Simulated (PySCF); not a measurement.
Isomers of C6H12NP.

All values: PBE0/pcSseg-1 (PySCF) at GFN2-xTB geometries, gas phase, one conformer each.

(1) Rank by the lowest IAO charge on any atom, lowest value first.
A. `[CH3:1][CH2:2][CH2:3][PH:4][CH2:5][CH2:6][C:7]#[N:8]` with C1–C2–C3–P4 58°, C2–C3–P4–C5 75°, C3–P4–C5–C6 163°, P4–C5–C6–C7 179°
B. `[CH3:1][C:2]([CH3:3])([CH3:4])[PH:5][CH2:6][C:7]#[N:8]` with C2–P5–C6–C7 -53°
C. `[CH3:1][CH2:2][P@:3]1(=[NH:4])[CH:5]=[CH:6][CH2:7][CH2:8]1` with C1–C2–P3–N4 -44°, C2–P3–C5–C6 -105°, C5–C6–C7–C8 -13°, C6–C7–C8–P3 14°, C2–P3–C8–C7 94°
D. `[CH3:1][NH:2][P:3]1[CH:4]=[C:5]([CH3:6])[CH2:7][CH2:8]1` with C1–N2–P3–C4 24°
E. `N=[P@]12CC[C@H](CC1)C2`
F. `[CH3:1][CH:2]=[P:3]1([N:4]([CH3:5])[CH3:6])[CH:7]=[CH:8]1` with C2–P3–N4–C5 150°

(2) Rank by LUMO energy, lowest first.
A. `[CH3:1][CH2:2][P@:3]1(=[NH:4])[CH:5]=[CH:6][CH2:7][CH2:8]1` with C1–C2–P3–N4 -44°, C2–P3–C5–C6 -105°, C5–C6–C7–C8 -13°, C6–C7–C8–P3 14°, C2–P3–C8–C7 94°
B. `[CH3:1][C:2]1=[CH:3][CH2:4][P@:5]([CH3:6])(=[NH:7])[CH2:8]1` with C2–C3–C4–P5 -20°, C3–C4–P5–C6 -79°, C4–P5–C8–C2 -27°, C1–C2–C8–P5 -159°
C. `[CH3:1]/[CH:2]=[P:3]/[N:4]1[CH2:5][CH2:6][CH2:7][CH2:8]1` with C2–P3–N4–C5 22°, P3–N4–C5–C6 154°, N4–C5–C6–C7 -21°, C5–C6–C7–C8 37°, C6–C7–C8–N4 -39°
D. `[CH3:1][NH:2][P:3]1[CH:4]=[C:5]([CH3:6])[CH2:7][CH2:8]1` with C1–N2–P3–C4 24°
E. `C1[C@H]2C[P@@](C1)(CC2)=N`

(3) Rank by the highest IAO charge on any atom, highest value first.
A. `[CH2:1]=[CH:2][P@@:3]1(=[NH:4])[CH2:5][CH2:6][C@H:7]1[CH3:8]` with C1–C2–P3–N4 7°, C2–P3–C5–C6 88°, P3–C5–C6–C7 18°, C5–C6–C7–C8 -144°, C2–P3–C7–C6 -87°
B. `[CH3:1][CH2:2][CH2:3][PH:4][CH2:5][CH2:6][C:7]#[N:8]` with C1–C2–C3–P4 58°, C2–C3–P4–C5 75°, C3–P4–C5–C6 163°, P4–C5–C6–C7 179°
C. `[CH3:1][NH:2][P:3]1[CH:4]=[C:5]([CH3:6])[CH2:7][CH2:8]1` with C1–N2–P3–C4 24°
D. `[CH3:1][CH:2]=[P:3]1([N:4]([CH3:5])[CH3:6])[CH:7]=[CH:8]1` with C2–P3–N4–C5 150°
E. `[CH3:1][P:2]([NH2:3])[C:4]1=[CH:5][CH2:6][CH2:7][CH2:8]1` with C1–P2–N3–H 175° and -67°, C1–P2–C4–C5 -100°, C4–C5–C6–C7 13°, C5–C6–C7–C8 -20°, C6–C7–C8–C4 19°, P2–C4–C8–C7 165°
F. `[CH3:1][CH:2]([CH3:3])[P:4]([CH3:5])[CH2:6][C:7]#[N:8]` with C1–C2–P4–C5 -71°, C2–P4–C6–C7 164°

## Answers

(1) C (-0.993 e), E (-0.971 e), F (-0.678 e), D (-0.607 e), B (-0.477 e), A (-0.424 e).

(2) C (-0.52 eV), A (-0.16 eV), D (0.12 eV), B (0.29 eV), E (0.92 eV).

(3) A (+1.304 e), D (+1.229 e), E (+0.626 e), C (+0.610 e), F (+0.506 e), B (+0.321 e).

All values together:

```json
{"SMILES": "N=[P@]12CC[C@H](CC1)C2", "μ (D)": "3.51", "HOMO (eV)": "-6.15", "LUMO (eV)": "0.92", "lowest IAO charge (e)": "-0.971 (N)", "highest IAO charge (e)": "+1.321 (P)", "lowest Hirshfeld charge (e)": "-0.420 (N)", "highest Hirshfeld charge (e)": "+0.388 (P)"}
{"SMILES": "CCCP(C)CC#N", "μ (D)": "2.77", "HOMO (eV)": "-7.06", "LUMO (eV)": "0.22", "lowest IAO charge (e)": "-0.615 (C)", "highest IAO charge (e)": "+0.505 (P)", "lowest Hirshfeld charge (e)": "-0.231 (N)", "highest Hirshfeld charge (e)": "+0.181 (P)"}
{"SMILES": "CP(N)C1=CCCC1", "μ (D)": "0.55", "HOMO (eV)": "-5.80", "LUMO (eV)": "0.27", "lowest IAO charge (e)": "-0.777 (N)", "highest IAO charge (e)": "+0.626 (P)", "lowest Hirshfeld charge (e)": "-0.267 (N)", "highest Hirshfeld charge (e)": "+0.169 (P)"}
{"SMILES": "CC(C)P(C)CC#N", "μ (D)": "4.75", "HOMO (eV)": "-7.15", "LUMO (eV)": "0.39", "lowest IAO charge (e)": "-0.613 (C)", "highest IAO charge (e)": "+0.506 (P)", "lowest Hirshfeld charge (e)": "-0.233 (N)", "highest Hirshfeld charge (e)": "+0.177 (P)"}
{"SMILES": "CC(C)(C)PCC#N", "μ (D)": "2.79", "HOMO (eV)": "-7.31", "LUMO (eV)": "0.13", "lowest IAO charge (e)": "-0.477 (C)", "highest IAO charge (e)": "+0.333 (P)", "lowest Hirshfeld charge (e)": "-0.223 (N)", "highest Hirshfeld charge (e)": "+0.137 (P)"}
{"SMILES": "CNP1C=C(C)CC1", "μ (D)": "2.01", "HOMO (eV)": "-6.18", "LUMO (eV)": "0.12", "lowest IAO charge (e)": "-0.607 (N)", "highest IAO charge (e)": "+0.610 (P)", "lowest Hirshfeld charge (e)": "-0.206 (N)", "highest Hirshfeld charge (e)": "+0.158 (P)"}
{"SMILES": "CCCPCCC#N", "μ (D)": "3.84", "HOMO (eV)": "-7.22", "LUMO (eV)": "0.17", "lowest IAO charge (e)": "-0.424 (C)", "highest IAO charge (e)": "+0.321 (P)", "lowest Hirshfeld charge (e)": "-0.235 (N)", "highest Hirshfeld charge (e)": "+0.125 (P)"}
{"SMILES": "C=C[P@@]1(=N)CC[C@H]1C", "μ (D)": "2.86", "HOMO (eV)": "-6.23", "LUMO (eV)": "-0.49", "lowest IAO charge (e)": "-0.971 (N)", "highest IAO charge (e)": "+1.304 (P)", "lowest Hirshfeld charge (e)": "-0.402 (N)", "highest Hirshfeld charge (e)": "+0.386 (P)"}
{"SMILES": "C/C=P/N1CCCC1", "μ (D)": "2.04", "HOMO (eV)": "-5.57", "LUMO (eV)": "-0.52", "lowest IAO charge (e)": "-0.474 (C)", "highest IAO charge (e)": "+0.483 (P)", "lowest Hirshfeld charge (e)": "-0.141 (C)", "highest Hirshfeld charge (e)": "+0.117 (P)"}
{"SMILES": "CC=P1(N(C)C)C=C1", "μ (D)": "2.36", "HOMO (eV)": "-5.06", "LUMO (eV)": "-0.45", "lowest IAO charge (e)": "-0.678 (C)", "highest IAO charge (e)": "+1.229 (P)", "lowest Hirshfeld charge (e)": "-0.210 (C)", "highest Hirshfeld charge (e)": "+0.338 (P)"}
{"SMILES": "CC[P@]1(=N)C=CCC1", "μ (D)": "3.40", "HOMO (eV)": "-6.11", "LUMO (eV)": "-0.16", "lowest IAO charge (e)": "-0.993 (N)", "highest IAO charge (e)": "+1.337 (P)", "lowest Hirshfeld charge (e)": "-0.417 (N)", "highest Hirshfeld charge (e)": "+0.394 (P)"}
{"SMILES": "CC1=CC[P@](C)(=N)C1", "μ (D)": "3.45", "HOMO (eV)": "-6.13", "LUMO (eV)": "0.29", "lowest IAO charge (e)": "-0.986 (N)", "highest IAO charge (e)": "+1.350 (P)", "lowest Hirshfeld charge (e)": "-0.425 (N)", "highest Hirshfeld charge (e)": "+0.404 (P)"}
```

Conformers: `[CH3:1][CH2:2][CH2:3][P:4]([CH3:5])[CH2:6][C:7]#[N:8]` with C1–C2–C3–P4 60°, C2–C3–P4–C5 73°, C3–P4–C6–C7 -52°; `[CH3:1][P:2]([NH2:3])[C:4]1=[CH:5][CH2:6][CH2:7][CH2:8]1` with C1–P2–N3–H 175° and -67°, C1–P2–C4–C5 -100°, C4–C5–C6–C7 13°, C5–C6–C7–C8 -20°, C6–C7–C8–C4 19°, P2–C4–C8–C7 165°; `[CH3:1][CH:2]([CH3:3])[P:4]([CH3:5])[CH2:6][C:7]#[N:8]` with C1–C2–P4–C5 -71°, C2–P4–C6–C7 164°; `[CH3:1][C:2]([CH3:3])([CH3:4])[PH:5][CH2:6][C:7]#[N:8]` with C2–P5–C6–C7 -53°; `[CH3:1][NH:2][P:3]1[CH:4]=[C:5]([CH3:6])[CH2:7][CH2:8]1` with C1–N2–P3–C4 24°; `[CH3:1][CH2:2][CH2:3][PH:4][CH2:5][CH2:6][C:7]#[N:8]` with C1–C2–C3–P4 58°, C2–C3–P4–C5 75°, C3–P4–C5–C6 163°, P4–C5–C6–C7 179°; `[CH2:1]=[CH:2][P@@:3]1(=[NH:4])[CH2:5][CH2:6][C@H:7]1[CH3:8]` with C1–C2–P3–N4 7°, C2–P3–C5–C6 88°, P3–C5–C6–C7 18°, C5–C6–C7–C8 -144°, C2–P3–C7–C6 -87°; `[CH3:1]/[CH:2]=[P:3]/[N:4]1[CH2:5][CH2:6][CH2:7][CH2:8]1` with C2–P3–N4–C5 22°, P3–N4–C5–C6 154°, N4–C5–C6–C7 -21°, C5–C6–C7–C8 37°, C6–C7–C8–N4 -39°; `[CH3:1][CH:2]=[P:3]1([N:4]([CH3:5])[CH3:6])[CH:7]=[CH:8]1` with C2–P3–N4–C5 150°; `[CH3:1][CH2:2][P@:3]1(=[NH:4])[CH:5]=[CH:6][CH2:7][CH2:8]1` with C1–C2–P3–N4 -44°, C2–P3–C5–C6 -105°, C5–C6–C7–C8 -13°, C6–C7–C8–P3 14°, C2–P3–C8–C7 94°; `[CH3:1][C:2]1=[CH:3][CH2:4][P@:5]([CH3:6])(=[NH:7])[CH2:8]1` with C2–C3–C4–P5 -20°, C3–C4–P5–C6 -79°, C4–P5–C8–C2 -27°, C1–C2–C8–P5 -159°.

Run times: 12 timed runs behind this (PBE0/pcSseg-1 NMR shielding; inputs of 20 atoms) took 30 s to 1.8 min of wall time each (median 65 s), on one thread of various Arm Neoverse processors (where recorded). Some hosts were shared with other jobs.
